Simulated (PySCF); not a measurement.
One of the candidates below gave these computed data.

All candidates are C7H10O.

| technique | computed result |
| --- | --- |
| UV, strongest line | among the 6 lowest singlet transitions: S6 at 6.93 eV (179 nm, f = 0.127) [TDDFT PBE0/def2-SVPD] |
| Polarisability | 84.3 au [PBE0/def2-SVPD] |
| UV, first state | lowest singlet excitation: 5.23 eV (237 nm, f = 0.047) [TDDFT PBE0/def2-SVPD] |
| 13C NMR | chemical shifts (computed TMS as zero) by class: 153.7 (1 C), 149.4 (1 C), 121.5 (1 C), 107.5 (1 C), 82.5 (1 C), 56.6 (1 C), 20.4 (1 C) ppm [GIAO PBE0/pcSseg-1] |
| NMR, other nuclei | isotropic shieldings of nuclei other than C and H, by class: 176 (1 O) ppm [GIAO PBE0/pcSseg-1] |
| Rotational structure | rotational constants A, B, C: 3.427, 1.794, 1.305 GHz [GFN2-xTB] |
| Triplet | lowest triplet excitation (Tamm–Dancoff): 3.96 eV [TDA PBE0/def2-SVPD] |

Gas-phase values; electronic properties from PySCF, density fitting. Levels stand in brackets. Isolated species at its GFN2-xTB geometry (one conformer only). NMR values are class means; diastereotopic atoms form classes of their own.

Problem. Which candidate is it?
A. `C=C(/C=C\C)C(C)=O`
B. `CC1=C(C)OC=CC1`
C. `C=CCC(=C)C(C)=O`
D. `C=C[C@@H]1C=CO[C@@H]1C`
E. `C=C/C=C1\C[C@H]1CO`

Solution. D. It is `C=C[C@@H]1C=CO[C@@H]1C`. Numbering: `[CH2:1]=[CH:2][C@@H:3]1[CH:4]=[CH:5][O:6][C@@H:7]1[CH3:8]`. Its formula, C7H10O, gives 3 degrees of unsaturation: 1 ring and 2 π bonds in the structure found. 7 carbons fall into 7 classes; from least to most shielded: vinylic carbon bearing oxygen [C5] (153.7 ppm), alkene CH carbon [C2] (149.4 ppm), terminal =CH2 carbon [C1] (121.5 ppm), alkene CH carbon [C4] (107.5 ppm), ring sp3 carbon bound to oxygen [C7] (82.5 ppm), allylic carbon [C3] (56.6 ppm), methyl carbon [C8] (20.4 ppm). The other shieldings belong to: 176 ppm, cyclic ether oxygen [O6]. The optimised geometry has point group C1 and is an asymmetric top.

The others, at the same levels:
- `CC1=C(C)OC=CC1` fails: its computed lowest singlet excitation is 5.03 eV (246 nm, f = 0.026) (against 5.23 eV), lowest triplet excitation (Tamm–Dancoff) is 3.74 eV (against 3.96 eV) and rotational constant A is 2.935 GHz (against 3.427 GHz).
- `C=C/C=C1\C[C@H]1CO` fails: its computed lowest singlet excitation is 5.58 eV (222 nm, f = 0.830) (against 5.23 eV), lowest triplet excitation (Tamm–Dancoff) is 3.16 eV (against 3.96 eV) and static isotropic polarisability is 97.3 au (against 84.3 au).
- `C=CCC(=C)C(C)=O` fails: its computed 13C shifts are 200.5 (1 C), 150.0 (1 C), 149.3 (1 C), 134.9 (1 C), 124.5 (1 C), 44.9 (1 C), 30.7 (1 C) ppm, lowest singlet excitation is 3.66 eV (339 nm, f = 0.000) (against 5.23 eV) and lowest triplet excitation (Tamm–Dancoff) is 3.17 eV (against 3.96 eV).
- `C=C(/C=C\C)C(C)=O` fails: its computed 13C shifts are 207.4 (1 C), 156.1 (1 C), 140.1 (1 C), 134.2 (1 C), 132.0 (1 C), 30.1 (1 C), 19.4 (1 C) ppm, lowest singlet excitation is 3.83 eV (324 nm, f = 0.000) (against 5.23 eV) and lowest triplet excitation (Tamm–Dancoff) is 3.19 eV (against 3.96 eV).

Each candidate is one conformer, not necessarily the lowest. The conformers computed, where there is a choice (atom-mapped SMILES and torsion angles):
- `[CH2:1]=[CH:2][C@@H:3]1[CH:4]=[CH:5][O:6][C@@H:7]1[CH3:8]`: C1–C2–C3–C4 -128°
- `[CH2:1]=[CH:2]/[CH:3]=[C:4]1\[CH2:5][C@H:6]1[CH2:7][OH:8]`: C1–C2–C3–C4 179°, C5–C6–C7–O8 -79°, H–O8–C7–C6 -56°
- `[CH2:1]=[CH:2][CH2:3][C:4](=[CH2:5])[C:6]([CH3:7])=[O:8]`: C1–C2–C3–C4 -130°, C2–C3–C4–C5 -103°, C3–C4–C6–C7 7°
- `[CH2:1]=[C:2](/[CH:3]=[CH:4]\[CH3:5])[C:6]([CH3:7])=[O:8]`: C1–C2–C3–C4 137°, C1–C2–C6–C7 140°

Wall times with 18 atoms in the input: PBE0/pcSseg-1 NMR shielding (3 runs), 33 to 52 s each; TDDFT PBE0/def2-SVPD (5 runs), 52 to 92 s each. They ran on one thread of various Arm Neoverse and Intel Xeon processors (where recorded). This isn't a like-for-like benchmark. Some hosts were shared with other jobs.
